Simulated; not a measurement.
The numbers below are computed, except where a source is named.
Bh2+, 105 electrons, occupied as [Rn] 5f14 6d3.5 7s1.5 (fractional occupations, a model configuration). Level of theory: scalar-relativistic Kohn-Sham, r2SCAN, spin-polarised, spherical densities, finite nucleus; open shells are filled with parallel spins first (spin-orbit coupling, left out, can overturn this in heavy ions); meta-GGA in the generalised Kohn-Sham scheme; Fermi nuclear charge, rms radius 5.97 fm (estimated from 0.836 A^(1/3) + 0.57 fm) (a radial shooting solver on a logarithmic mesh with Libxc functionals).

Radial electron density D(r) = 4 pi r^2 rho(r):

```
   r/bohr * D(r) (the largest magnitude, 219, reaches the edge; | marks zero)
0.0007482 |        *
 0.001022 |            *
 0.001397 |                 *
 0.001908 |                       *
 0.002606 |                             *
 0.003532 |                                   *
 0.004826 |                                       *
 0.006593 |                                        *
 0.009007 |                                     *
   0.0123 |                                  *
  0.01668 |                                    *
  0.02278 |                                             *
  0.03112 |                                                      *
  0.04252 |                                                  *
  0.05809 |                                           *
  0.07936 |                                                  *
   0.1076 |                                                    *
   0.1469 |                                      *
   0.2007 |                                       *
   0.2742 |                                    *
   0.3746 |                  *
   0.5118 |               *
   0.6937 |            *
   0.9476 |      *
    1.295 |   *
    1.769 | *
    2.416 |*
    3.301 *
    4.474 *
    6.112 *
```

D(r) has 5 maxima, at r = 0.00599, 0.0334, 0.0969, 0.230, 0.533 bohr, and minima at 0.0133, 0.0595, 0.166, 0.443 bohr, inside which lie 1.79, 10.60, 30.26, 62.75 electrons.

Run time: the calculation behind this took 0.74 s on one thread (processor not recorded).
